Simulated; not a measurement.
In(H)3(MeCN) (C2H6InN), SMILES CC#N.[InH3] (of its parts, which are bonded in the computed structure), neutral, multiplicity 1. Atoms are numbered in the order given.

```xyz
10

In     1.1365     0.0747     0.4724
H      1.4740    -1.6341     0.3575
H      1.7641     1.1485    -0.7524
H      0.6268     0.7388     2.0041
C     -3.5214    -0.2228    -1.4983
C     -2.1841    -0.1376    -0.9316
N     -1.1233    -0.0700    -0.4821
H     -3.8286    -1.2763    -1.5779
H     -3.5334     0.2307    -2.5007
H     -4.2362     0.3113    -0.8547
```
Charge 0, spin multiplicity 1.

The structure is a stationary point at B3LYP-D3(BJ)/def2-SVP. The structure was generated by enumeration; whether it is a known compound was not checked. The def2 effective core potentials stand for the cores of In; spin–orbit coupling is left out.

Two levels are set side by side: PBE-D3(BJ)/def2-SVP and B3LYP-D3(BJ)/def2-SVP. Each level has its own optimised geometry; the coordinates shown are those of the second. Differences are taken from unrounded values.

```csv
quantity,B3LYP-D3(BJ)
mean bond length (Å),1.512
bond In1–N7 (Å),2.457
bond C5–C6 (Å),1.455
bond C6–N7 (Å),1.154
bond In1–H2 (Å),1.746
bond In1–H3 (Å),1.746
bond In1–H4 (Å),1.746
bond C5–H8 (Å),1.100
bond C5–H9 (Å),1.100
bond C5–H10 (Å),1.100
```

What does PBE-D3(BJ) give, and how far is it from B3LYP-D3(BJ)? (An estimate is asked for; the answer gives what the named calculation found.)


```
quantity              PBE-D3(BJ)  PBE-D3(BJ) minus B3LYP-D3(BJ)
--------------------  ----------  -----------------------------
mean bond length (Å)       1.515                          0.004
bond In1–N7 (Å)            2.441                         -0.016
bond C5–C6 (Å)             1.452                         -0.003
bond C6–N7 (Å)             1.166                          0.012
bond In1–H2 (Å)            1.752                          0.006
bond In1–H3 (Å)            1.752                          0.006
bond In1–H4 (Å)            1.752                          0.006
bond C5–H8 (Å)             1.108                          0.008
bond C5–H9 (Å)             1.108                          0.008
bond C5–H10 (Å)            1.108                          0.008
```

On these quantities the two levels nearly agree.
